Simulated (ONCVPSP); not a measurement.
## U (Z = 92): one change to an ONCV potential, before and after

```
Element                 : U (Z = 92)
Generator               : ONCVPSP 4.0.1
Type                    : optimised norm-conserving Vanderbilt (ONCV)
Functional              : PBE
Relativity              : fully relativistic
Frozen core             : [Xe] 4f14 5d10
Valence charge          : 14
Reference configuration : 5f3 6s2 6p6 6d2 7s1
Partial waves           : 6s+7s: rc 2.25 bohr, ncon 5, nbas 10, qcut 5.2 1/bohr, 2 projectors; 6p: rc 2.55 bohr, ncon 4, nbas 8, qcut 4.7 1/bohr, 3 projectors, debl 2.7 Ha; 6d: rc 2.75 bohr, ncon 4, nbas 7, qcut 3.2 1/bohr, 1 projector; 5f: rc 1.90 bohr, ncon 4, nbas 8, qcut 8.5 1/bohr, 3 projectors, debl 1.8 Ha
Local potential         : polynomial inside 1.20 bohr (lpopt 5, dvloc0 2 Ha)
Core correction         : Teter function, fcfact 2.5, rcfact 1
```

Open shells are filled in proportion to 2j + 1.

Change: p: ncon 3, nbas 7.

Cutoffs: the cutoffs (Ha) at which the residual kinetic energy of the hardest occupied pseudo-wave falls to 1 and 0.1 mHa per electron; they do not see the model core or the augmentation charge, which bear on the density cutoff. Errors are all-electron minus pseudo energies relative to the spin-unpolarised reference configuration.

Question: What does the change do?

Answer: The potential gets neither clearly harder nor softer (30 Ha and 34 Ha → 30 Ha and 34 Ha); both files keep a bound ghost (s); the errors of the 4 common tests hardly move; the range in which the p3/2 phases agree narrows (upper end at the end of the scan → 3.2).

```tsv
quantity	base	changed
cutoff, loose	30 Ha	30 Ha
cutoff, tight	34 Ha	34 Ha
loose cutoff by channel	s 11 Ha, p 7.3 Ha, d 4.8 Ha, f 30 Ha	s 11 Ha, p 6.3 Ha, d 4.8 Ha, f 30 Ha
bound ghosts	s	s
GHOST(+) flags under 300 eV	d5/2 at 9.5 eV, d3/2 at 14.6 eV, p3/2 at 97.5 eV, p1/2 at 133.3 eV	d5/2 at 9.5 eV, d3/2 at 14.6 eV, p3/2 at 88.3 eV, p1/2 at 123.5 eV
error for 5f3 6s2 6p6 6d1 7s2, meV [ΔE -1.97 eV]	-4.2	-4.2
error for 5f3 6s2 6p6 6d1 7s1, meV [ΔE 4.75 eV]	-0.9	-0.9
error for 5f3 6s2 6p6 6d1 7s0, meV [ΔE 16.80 eV]	+5.8	+5.7
error for 5f3 6s2 6p6 6d2 7s0, meV [ΔE 6.26 eV]	+0.2	+0.2
s: phases at 2.29 bohr within 0.05 rad from the reference energy up to (Ha; the scan ends near 5)	to the end of the scan	to the end of the scan
p3/2: phases at 2.58 bohr within 0.05 rad from the reference energy up to (Ha; the scan ends near 5)	to the end of the scan	3.2
p1/2: phases at 2.58 bohr within 0.05 rad from the reference energy up to (Ha; the scan ends near 5)	4.9	to the end of the scan
d5/2: phases at 2.79 bohr within 0.05 rad from the reference energy up to (Ha; the scan ends near 5)	0.3	0.3
d3/2: phases at 2.79 bohr within 0.05 rad from the reference energy up to (Ha; the scan ends near 5)	0.4	0.4
f7/2: phases at 1.93 bohr within 0.05 rad from the reference energy up to (Ha; the scan ends near 5)	to the end of the scan	to the end of the scan
f5/2: phases at 1.93 bohr within 0.05 rad from the reference energy up to (Ha; the scan ends near 5)	to the end of the scan	to the end of the scan
rms error of d²Exc/dni dnj with the model core, mHa	5.85	5.85
```

 A true bound ghost makes a file unfit for plane-wave use even where its test errors are small: the radial tests pick states by their node count and pass the ghost by.

The phases are scanned on a grid, which can step over a narrow ghost, so a range of agreement may be shorter than given.

Time and hardware: of two timed runs behind this, the shorter took 22 s of wall time and the longer 25 s, on one thread (processor not recorded).
